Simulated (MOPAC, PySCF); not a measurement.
CH6N2Si, SMILES `N/C=[SiH]\N`, neutral singlet in the gas phase. 

Z-matrix (Å, degrees):
```
C
N 1 1.3426
H 2 1.0051 1 122.22
H 2 1.0080 3 117.11 1 160.36
H 1 1.0889 2 114.22 3 -16.34
Si 1 1.7866 5 118.93 2 -167.91
N 6 1.7460 1 107.75 5 -171.52
H 7 1.0073 6 117.75 1 -135.98
H 7 1.0097 8 109.64 6 141.07
H 6 1.4945 7 115.12 8 104.97
```
Charge 0, spin multiplicity 1.

All levels are single points at this geometry (PBE0-D4/def2-TZVP); Pople sets use spherical d functions. Orbital energies aren't observables, and empty levels follow the basis.

| level | HOMO (eV) | LUMO (eV) | gap (eV) | dipole (D) | vertical IE, Delta-SCF (eV) |
|---|---|---|---|---|---|
| PBE0-D4/def2-TZVP in PySCF | -4.94 | -0.95 | 3.98 | 2.61 | 6.92 |
| B3LYP/3-21G in PySCF | -4.42 | -0.49 | 3.93 | 2.92 | – |
| B3LYP/6-31G* in PySCF | -4.51 | -0.74 | 3.78 | 2.83 | 6.81 |
| B3LYP/LANL2DZ in PySCF | -4.71 | -0.86 | 3.84 | 2.47 | – |
| HF/3-21G in PySCF | -6.50 | 2.89 | 9.40 | 2.96 | – |
| HF/6-31G* in PySCF | -6.51 | 2.71 | 9.22 | 2.97 | 5.55 |
| HF/STO-3G in PySCF | -3.75 | 6.74 | 10.49 | 1.82 | – |
| PM6 in MOPAC | -6.46 | -0.54 | 5.91 | 2.00 | – |
| PM7 in MOPAC | -7.78 | -0.42 | 7.36 | 4.60 | – |
